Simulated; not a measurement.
Ideal-gas functions of C2H5BO (`CC1BO1`) at 800 K and 1 bar, from a frequency run at PBE0-D4/def2-TZVP.

Molar mass 55.87 g/mol, point group C1 (symmetry number 1), electronic degeneracy 1, moments of inertia 23.887, 76.888, 84.114 u Å². Harmonic wavenumbers (cm⁻¹, unscaled): 190, 332, 392, 694, 766, 829, 968, 1013, 1031, 1118, 1251, 1336, 1399, 1457, 1477, 1499, 2738, 3044, 3112, 3120, 3138.

Use S(trans) = R[1.5 ln M + 2.5 ln T − 1.1517]; rotational temperatures θ = 24.2544 K / I; S(rot) = R[ln(√π/σ · √(T³/θAθBθC)) + 1.5]; for each mode x = 1.438777 ν̃/T, S = R[x/(eˣ − 1) − ln(1 − e⁻ˣ)] and H = RT x/(eˣ − 1); 1 cm⁻¹ = 0.0119627 kJ/mol; R = 8.31446 J/(mol·K).

Q: By hand: the entropy, in J/(mol·K).

A: Translation 179.5. Rotation: θ = 1.0154, 0.3155, 0.2884 K, giving 110.5. Vibration, mode by mode: 17.28, 12.72, 11.39, 6.99, 6.28, 5.72, 4.68, 4.39, 4.28, 3.78, 3.13, 2.78, 2.54, 2.34, 2.27, 2.20, 0.36, 0.23, 0.20, 0.20, 0.20, in all 94.0. Electronic 0.0. Sum 384.0 J/(mol·K).

Q: By hand: H − E and G − E in kJ/mol, counted from the electronic energy.

A: Zero-point energy ½ × 30904 × 0.0119627 = 184.8; thermal vibration 43.1; translation, rotation and pV give 4 RT = 26.6. H − E = 254.5 kJ/mol, and G − E = 254.5 − 800 × 384.0/1000 = -52.7 kJ/mol.

Vibration gives 24 % of the entropy. The sum counts one conformer and one mirror image; others add a mixing term.

Wall times of runs on this molecule (9 atoms): PBE0-D4/def2-TZVP relaxation, 19 s; PBE0-D4/def2-TZVP vibrational analysis, 78 s. They ran on 2 threads of Arm Neoverse V2. The hosts were shared, and the program was a development build.
